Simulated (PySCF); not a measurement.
C4H8O, charge +1, doublet, geometry from GFN2-xTB (a state made from the parent by changing its charge; the spin is typed, not shown lowest); PySCF with CCSD/STO-3G.

Starting point, a job that works:

PySCF was given this input:
```python
from pyscf import gto, scf, cc

mol = gto.Mole()
mol.atom = '''
    C    -0.173543    1.244155   -0.159332
    C     1.063675    0.540318    0.424354
    C     0.812552   -0.916081    0.054248
    O    -0.537038   -1.076615   -0.159894
    C    -1.207177    0.124965   -0.171741
    H    -0.486378    2.103541    0.427967
    H     0.010511    1.587395   -1.180366
    H     1.997101    0.925048    0.021827
    H     1.102098    0.643085    1.511627
    H     1.145796   -1.667319    0.791179
    H     1.345480   -1.219407   -0.872765
    H    -1.877611    0.152629    0.714331
    H    -1.913738    0.127803   -1.019822
'''
mol.basis = 'sto-3g'
mol.charge = 1
mol.spin = 1
mol.verbose = 5
mol.build()

mf = scf.UHF(mol)
mf.kernel()

mycc = cc.CCSD(mf)
mycc.kernel()
print('E(CCSD) = %.10f' % mycc.e_tot)
```

It converges to -228.22229 Eh.

Edit:
```diff
 mf = scf.UHF(mol)
+mf.max_cycles = 200
+mf.conv_tol = 1e-2
 mf.kernel()
```

### Question
What does the program do after this edit?

### Answer
mf.max_cycles is no attribute (max_cycle is), and conv_tol is loose. The program accepts it and gives the same energy as the correct input, -228.22229 Eh, so here the slip does no harm.

Edit:
```diff
 mol.spin = 1
+mol.max_memory = 4
 mol.build()
```

### Question
What happens when this is run?

### Answer
max_memory was typed in GB, but PySCF reads MB. The program accepts it and gives the same energy as the correct input, -228.22229 Eh, so here the slip does no harm.

Edit:
```diff
 mol.atom = '''
-    C    -0.173543    1.244155   -0.159332
-    C     1.063675    0.540318    0.424354
-    C     0.812552   -0.916081    0.054248
-    O    -0.537038   -1.076615   -0.159894
-    C    -1.207177    0.124965   -0.171741
-    H    -0.486378    2.103541    0.427967
-    H     0.010511    1.587395   -1.180366
-    H     1.997101    0.925048    0.021827
-    H     1.102098    0.643085    1.511627
-    H     1.145796   -1.667319    0.791179
-    H     1.345480   -1.219407   -0.872765
-    H    -1.877611    0.152629    0.714331
-    H    -1.913738    0.127803   -1.019822
+C    -0.17354329    1.24415491   -0.15933187
+C     1.06367530    0.54031798    0.42435446
+C     0.81255235   -0.91608096    0.05424793
+O    -0.53703760   -1.07661452   -0.15989436
+C    -1.20717736    0.12496501   -0.17174122
+H    -0.48637784    2.10354056    0.42796667
+H     0.01051107    1.58739492   -1.18036552
+H     1,99710065    0.92504830    0.02182691
+H     1.10209841    0.64308487    1.51162721
+H     1.14579578   -1.66731876    0.79117889
+H     1.34548015   -1.21940674   -0.87276493
+H    -1.87761105    0.15262882    0.71433145
+H    -1.91373835    0.12780251   -1.01982151
 '''
```

### Question
What happens when this is run?

### Answer
A coordinate of atom 8 has a decimal comma. The run ends without an error, but with the wrong result: -227.96816 Eh against -228.22229 Eh for the correct input (159.5 kcal/mol). Signs: nuclear repulsion 182.82 Eh in place of 192.28 Eh; <S^2> 0.75 in place of 0.76.

Edit:
```diff
-mycc = cc.CCSD(mf)
+mycc = cc.CCSD(mf, frozen=10)
 mycc.kernel()
```

### Question
What does the program do after this edit?

### Answer
frozen counts orbitals, not electrons: 10 is the number of core electrons, so valence orbitals are frozen along with the core. The run ends without an error, but with the wrong result: -228.08689 Eh against -228.22229 Eh for the correct input (85.0 kcal/mol).
